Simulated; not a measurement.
Consider the formal exchange of groups at the Sn–O bond: `OC[O][SnH3]` + `N#C[SiH2]Cl` → `Cl[SiH2][SnH3]` + `N#COCO`.

Program: an electronic-structure code. Geometries: PBE0-D4/def2-TZVP. ΔE: electronic, gas phase. CCSD(T)/CBS adds triple-zeta CCSD(T) − MP2 to the extrapolated MP2 energy (def2 sets, frozen cores). Functionals use def2-TZVPP. B3LYP here is the variant with VWN-RPA as its local correlation; programs differ in this. Elements past krypton have def2 core potentials. For Sn outer-core shells are correlated without core-valence functions, which leaves a few kJ/mol of doubt a bond. Each species was taken in one conformer, which may not be the lowest.

CCSD(T)/CBS gives +109.7 kJ/mol.

Problem. Another level gave +85.0 kJ/mol. Which?
A. B3LYP/def2-TZVPP
B. CCSD/def2-TZVPP
C. r2SCAN-D4/def2-TZVPP
D. ωB97X-V/def2-TZVPP

Solution. C. r2SCAN-D4 85.0, ωB97X-V 94.4, B3LYP 90.3, CCSD/def2-TZVPP 105.7 kJ/mol.

Largest T1 diagnostic among the species: 0.014.

From PBE to PBE0 (25 % exact exchange), in def2-TZVPP and without D4, ΔE moves by +3.8 kJ/mol.

CCSD(T)/CBS has its own doubt, a few kJ/mol and more with outer-core shells, so smaller differences from it don't rank the levels.

Wall times of runs on species here (6 to 10 atoms): PBE0-D4/def2-TZVPP single point (4 runs), 1.6 to 3.8 s each on 2 to 4 threads; PBE0-D4/def2-TZVP vibrational analysis (3 runs), 52 s to 2.3 min each on 2 threads. They ran on Arm Neoverse V1 or Intel Xeon Platinum 8581C (where recorded). Some hosts were shared, and the program was a development build.
